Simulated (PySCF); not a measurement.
# Finite-field polarisability of Kr⁺ (krypton, charge +1)

[Ar] 3d10 4s2 4p5, 2P determinant. Computed with PySCF 2.14 in aug-cc-pVTZ-PP with one added diffuse shell each of s, d, f type with ECP10MDF (7s5p5d3f, 68 functions), with a scalar-relativistic core potential. Frozen: 3s2 3p6 3d10. Energy changes in a uniform field (μhartree):

```
axis  F (au)        HF       MP2      CCSD   CCSD(T)
   x  0.0044   -99.438  -100.283  -100.090  -100.260
   x  0.0088  -397.805  -401.188  -400.418  -401.101
   y  0.0043   -99.439  -100.815  -100.664  -100.934
   y  0.0086  -397.841  -403.349  -402.748  -403.829
```

By symmetry the remaining axis equals y.

(1) Derive α along x at CCSD(T) from the two fields.

(2) And the mean polarisability at each level?

Answers

(1) With ΔE = −αF²/2 − γF⁴/24, α = −(16 ΔE(F) − ΔE(2F))/(6F²) = 10.36 bohr³.

(2) The components xx, yy, zz at CCSD(T) are 10.36, 10.92, 10.92, the third axis being equal by symmetry to one of the two computed. Means: HF 10.59, MP2 10.72, CCSD 10.70, CCSD(T) 10.73 bohr³.
